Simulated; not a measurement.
**Ligand exchange: C4H9I + GaH2(NH2) → C4H11N + GaH2I**

Species: C4H9I `CC(C)(C)I`, singlet; GaH2(NH2), singlet; C4H11N (tert-butylamine) `CC(C)(C)N`, singlet; GaH2I `[GaH2][I]`, singlet. The partners trade I for NH2: C–I and Ga–NH2 bonds give way to C–NH2 and Ga–I.

Shapes, held fixed at every level: PBE0-D4/def2-TZVP. Flexible molecules stand in one conformer, not always the lowest. Programs: an electronic-structure code. The zero-point and thermal change to 298 K, harmonic and unscaled (PBE0-D4/def2-TZVP), is +4.5 kJ/mol.

```json
{"level": "PBE-D4/def2-TZVPP", "kind": "GGA", "ΔH(298 K) (kJ/mol)": "-53.0", "less CCSD(T)/def2-TZVPP": "-2.4"}
{"level": "r2SCAN-D4/def2-TZVPP", "kind": "meta-GGA", "ΔH(298 K) (kJ/mol)": "-56.3", "less CCSD(T)/def2-TZVPP": "-5.7"}
{"level": "wB97X-V/def2-TZVPP", "kind": "range-separated hybrid", "ΔH(298 K) (kJ/mol)": "-61.1", "less CCSD(T)/def2-TZVPP": "-10.5"}
{"level": "B2PLYP/def2-TZVPP", "kind": "double hybrid", "ΔH(298 K) (kJ/mol)": "-53.8", "less CCSD(T)/def2-TZVPP": "-3.2"}
{"level": "MP2/def2-TZVPP", "kind": "perturbation theory", "ΔH(298 K) (kJ/mol)": "-43.2", "less CCSD(T)/def2-TZVPP": "+7.4"}
{"level": "CCSD/def2-SVP", "kind": "coupled cluster or CI", "ΔH(298 K) (kJ/mol)": "-74.5", "less CCSD(T)/def2-TZVPP": "-23.9"}
{"level": "CCSD(T)/def2-TZVPP", "kind": "coupled cluster or CI", "ΔH(298 K) (kJ/mol)": "-50.6", "less CCSD(T)/def2-TZVPP": "0.0"}
```

The highest level, CCSD(T)/def2-TZVPP, gives ΔH(298 K) = -50.6 kJ/mol; the levels span -74.5 to -43.2. The column of differences is taken from that level and isn't an error. No measured value is set beside it here. For atoms past krypton def2 sets carry core potentials with scalar relativity. Relativity is left out for Ga unless named. Correlated rows may include outer-core shells of Ga, I, which these sets cover unevenly.

Timing: 28 timed runs behind this (inputs of 4 to 16 atoms) needed 0.4 s to 10 min of wall time each (median 4.1 s), on 2 to 4 threads of AMD EPYC 7R13 or AMD EPYC 9R45 (where recorded), plus one NVIDIA H100 GPU for 7 of the runs. Some hosts and some GPUs were shared, and the program was a development build.
